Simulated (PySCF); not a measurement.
The vertical singlet excitations below were computed for one of the candidates. Method used: TDDFT CAM-B3LYP/def2-SVPD, vertical, gas phase, core orbitals frozen in the response in PySCF. Geometries: GFN2-xTB, one conformer each.

```csv
state,E (eV),λ (nm),f
S1,5.00,248.1,0.0041
S2,6.17,201.1,0.051
S3,6.49,190.9,0.065
S4,6.58,188.4,0.024
S5,6.66,186.0,0.044
S6,6.93,179.0,0.039
S7,7.09,174.9,0.014
S8,7.18,172.7,0.026
```

**Question.** Which candidate is it?
A. `ClC(Cl)[C@H]1OC[SiH2]1`
B. `C=C(C)O[SiH](Cl)Cl`
C. `F[C@@H]1C[C@@H](CO[SiH3])O1`
D. `O=CC[SiH2]C(Cl)Cl`
E. `CNC(=O)[Si@@H](N)C#N`

**Answer.** E. Its S1 lies at 5.00 eV; the nearest of the others has S1 at 4.43 eV. S1 is HOMO→LUMO (35%), HOMO→LUMO+1 (26%), HOMO→LUMO+2 (24%). Löwdin shares by element: HOMO oxygen 55%, carbon 14% or more, silicon 10%, nitrogen 6% or more (atoms not listed hold the other 16%); LUMO silicon 26%, carbon 24% or more, nitrogen 15% or more (atoms not listed hold the other 35%). At the same level the other candidates give, for their lowest levels:
- `ClC(Cl)[C@H]1OC[SiH2]1`: 6.53 eV (f 0.002); 6.84 eV (f 0.012); 6.96 eV (f 0.016); 6.98 eV (f 0.003); 7.16 eV (f 0.015); T1 6.26 eV; HOMO -9.26, LUMO 0.40 eV
- `F[C@@H]1C[C@@H](CO[SiH3])O1`: 7.35 eV (f 0.000); 7.82 eV (f 0.013); 8.09 eV (f 0.027); 8.31 eV (f 0.010); 8.44 eV (f 0.025); T1 7.01 eV; HOMO -9.53, LUMO 1.19 eV
- `C=C(C)O[SiH](Cl)Cl`: 6.75 eV (f 0.049); 6.87 eV (f 0.169); 7.24 eV (f 0.003); 7.67 eV (f 0.018); 7.78 eV (f 0.074); T1 4.43 eV; HOMO -8.59, LUMO 0.99 eV
- `O=CC[SiH2]C(Cl)Cl`: 4.43 eV (f 0.000); 6.59 eV (f 0.011); 6.85 eV (f 0.001); 7.04 eV (f 0.001); 7.21 eV (f 0.023); T1 3.83 eV; HOMO -9.48, LUMO -0.05 eV

Shape of the structure used: `[CH3:1][NH:2][C:3](=[O:4])[Si@@H:5]([NH2:6])[C:7]#[N:8]`: C1–N2–C3–O4 -2°, N2–C3–Si5–N6 -133°, H–N6–Si5–C3 -175°, H–N6–Si5–C3 -32°.
Triplets come from the Tamm–Dancoff approximation.

Without π bonds the low states are Rydberg-like; a valence basis with one diffuse set may place them up to an eV too high.

Cost: 5 timed runs behind this (TDDFT CAM-B3LYP/def2-SVPD; inputs of 13 to 17 atoms) took 54 s to 2 min of wall time each (median 86 s), on one thread of Arm Neoverse N1 or Arm Neoverse V2. The hosts were shared, so the times are rough.
